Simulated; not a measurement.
Reactions of Cl3FTi, SMILES `[F][Ti]([Cl])([Cl])[Cl]`.

Isolated molecules relaxed with PBE0-D4/def2-TZVP; ΔE leaves out vibrations. CCSD(T)/CBS is the MP2 limit (def2-TZVPP, def2-QZVPP) plus CCSD(T) − MP2 in def2-TZVPP, frozen cores. This one scheme is used for every species. Functionals use def2-TZVPP. Elements past krypton have def2 core potentials. For Sn, Ti outer-core shells are correlated without core-valence functions, which leaves a few kJ/mol of doubt a bond. Scalar relativity is left out up to krypton. One conformer a species, not always the lowest.

| reaction | CCSD(T)/CBS(def2) (kcal/mol) |
| --- | --- |
| `[F][Ti]([Cl])([Cl])[Cl]` + H₂S → `[F][Ti]([SH])([Cl])[Cl]` + HCl | 12.5 |
| `[F][Ti]([Cl])([Cl])[Cl]` + `C[O][Sn]([CH3])([SH])[Cl]` → titanium tetrachloride + `C[O][Sn]([CH3])([F])[SH]` | ? |
| `[F][Ti]([Cl])([Cl])[Cl]` + H₂O → `[OH][Ti]([F])([Cl])[Cl]` + HCl | ? |
| `[F][Ti]([Cl])([Cl])[Cl]` + H₂O → `[OH][Ti]([Cl])([Cl])[Cl]` + H–F | 6.9 |
| `[F][Ti]([Cl])([Cl])[Cl]` + HCl → titanium tetrachloride + H–F | 1.6 |
| `[F][Ti]([Cl])([Cl])[Cl]` + NH₃ → `[NH2][Ti]([Cl])([Cl])[Cl]` + H–F | 17.9 |

(1) Fill in the missing values. (An estimate is asked.)

Largest T1 diagnostic: 0.026, for `[F][Ti]([SH])([Cl])[Cl]`, so its coupled-cluster energy is less sure.

Results:

(1) The program gave: `[F][Ti]([Cl])([Cl])[Cl]` + `C[O][Sn]([CH3])([SH])[Cl]` → titanium tetrachloride + `C[O][Sn]([CH3])([F])[SH]`: +10.4 kcal/mol; `[F][Ti]([Cl])([Cl])[Cl]` + H₂O → `[OH][Ti]([F])([Cl])[Cl]` + HCl: +4.9 kcal/mol.

Wall-clock times of runs on species here (2 to 7 atoms): CCSD(T)/def2-QZVPP single point (5 runs), 0.75 to 10 s each on 2 threads; PBE0-D4/def2-TZVP vibrational analysis (11 runs), 0.8 s to 2.3 min each on 2 to 4 threads. They ran on various AMD EPYC, Arm Neoverse and Intel Xeon processors (where recorded). Some hosts were shared, and the program was a development build.
